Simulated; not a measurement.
`[OH][Zn][O][SiH3]` + HCl → `[SiH3][O][Zn][Cl]` + H₂O at 700 K and 1 bar (ligand exchange at a Zn–O bond).

Computed with an electronic-structure code on PBE0-D4/def2-TZVP structures; ΔE is electronic, products minus reactants. CBS: MP2 limit from def2 TZ/QZ plus the TZ coupled-cluster correction, frozen cores. This one scheme is used for every species. Scalar relativity is left out up to krypton. Each species was taken in one conformer, which may not be the lowest.

| species | CCSD(T)/CBS energy (Eh) | H − E (kJ/mol) | S (J/(mol·K)) |
| --- | --- | --- | --- |
| `[OH][Zn][O][SiH3]` | -2220.29116 | 180.9 | 474.4 |
| HCl | -460.38127 | 38.4 | 211.8 |
| `[SiH3][O][Zn][Cl]` | -2604.33020 | 144.1 | 455.4 |
| H₂O | -76.37941 | 80.5 | 218.4 |

H − E and S are ideal-gas, rigid-rotor, harmonic terms from PBE0-D4/def2-TZVP, for one conformer and one mirror image of each species. 1 Eh = 2625.50 kJ/mol, R = 8.31446 J/(mol·K).

Task: By hand: ΔE, ΔH, ΔS and ΔG.

Result: ΔE = (-2604.33020) + (-76.37941) − (-2220.29116) − (-460.38127) = -0.03718 Eh = -97.6 kJ/mol. Δ(H − E) = 144.1 + 80.5 − 180.9 − 38.4 = 5.3, so ΔH = -92.3 kJ/mol. ΔS = 455.4 + 218.4 − 474.4 − 211.8 = -12.4 J/(mol·K). ΔG = -92.3 − 700 × (-12.4)/1000 = -83.6 kJ/mol.

Task: By hand: the equilibrium constant, and the temperature at which ΔG would vanish if ΔH and ΔS stayed fixed.

Result: log₁₀ K = −ΔG/(RT ln 10) = 6.2. ΔG = 0 at ΔH/ΔS = 7444 K, far beyond where these terms or the molecules hold.

The number of gas molecules stays the same, so ΔS is small and ΔH decides. A doubt of 5 kJ/mol in ΔE shifts log₁₀ K by 0.4 here. Other conformers and mirror images would add mixing entropy, several J/(mol·K) or more a flexible species. Modes under 60 cm⁻¹, often nearly free rotors, make the harmonic entropy too high. These are equilibria of isolated gas molecules and say nothing of rates. Largest T1 diagnostic: 0.016 (customary marks: 0.02 for closed shells, 0.045 for open ones).

Wall times of runs on species here (2 to 8 atoms): PBE0-D4/def2-TZVP relaxation (4 runs), 0.65 to 67 s each; PBE0-D4/def2-TZVP vibrational analysis (4 runs), 0.8 to 87 s each. They ran on 2 to 4 threads of Arm Neoverse V1 or Arm Neoverse V2 (where recorded). Some hosts were shared, so the times are rough. The program was a development build.
